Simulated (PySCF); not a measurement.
Species: Au(CO)I, CAuIO (singlet state).
Structure used (PBE0-D3(BJ)/def2-SVP), in Å, numbered top down from 1:
```
atom  x, y, z in Å
Au1    0.0290   -0.0171   -0.6155
C2    -0.0154   -0.0259    1.3102
O3    -0.0311   -0.0343    2.4411
I4     0.1008   -0.0132   -3.1661
```

Computed, not measured: PySCF 2.14.0, PBE0-D3(BJ)/def2-SVP geometry optimisation, gas phase, def2 core potentials past Kr.

(1) Which atoms are bound to Au1, and at what distances?

(2) What is the shape at Au1?

(3) What are the other bond lengths?

(4) Give some angles away from the centre.

(5) What are the rotational constants (commonest isotopes, rigid rotor)?

Results:

(1) 2 atoms: C2 1.926 Å, I4 2.552 Å. The nearest atom not counted as bound is O3, at 3.06 Å.

(2) Linear: angle 179.7°.

(3) C2–O3 1.131 Å.

(4) Au1–C2–O3 179.4°.

(5) B = 601.6 MHz (linear).

Point group: C∞v (tolerance 0.08 Å). Charge 0, singlet. No PBE0-D3(BJ)/def2-SVP frequencies stand behind this structure, so it isn't proved a minimum.

Timing: the PBE0-D3(BJ)/def2-SVP geometry optimisation behind this (4 atoms in its input) needed 15 s (wall time) on one thread of Intel Xeon 6975P-C, with a peak memory of 0.34 GiB. The host was shared with other jobs, which can slow a run.
